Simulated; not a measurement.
The gradient vanishes at this geometry of [NH4]+ (point group C4v).

```xyz
5

N      0.0000     0.0000     0.3612
H      0.9517     0.0000    -0.0903
H      0.0000     0.9517    -0.0903
H     -0.9517     0.0000    -0.0903
H      0.0000    -0.9517    -0.0903
```
Charge +1, spin multiplicity 1.

Task: Minimum or saddle, according to Hartree-Fock/def2-TZVP, restricted as run?

Result: Saddle of order 3, 1397i, 84i, 84i cm⁻¹. Vibrational wavenumbers (cm⁻¹): 1397i, 84i, 84i, 1170, 1757, 3026, 3202, 3309, 3309. The lowest imaginary mode moves mainly H2, H3, H4, H5. Stepping along it and relaxing lowers the energy by 114.5 kcal/mol: the bonds are kept, in a shape that is tetrahedral (that point against this one: H–N 1.01 against 1.05 Å; sorted bond angles differing by up to 30°), and the point group is then Td (minimum).
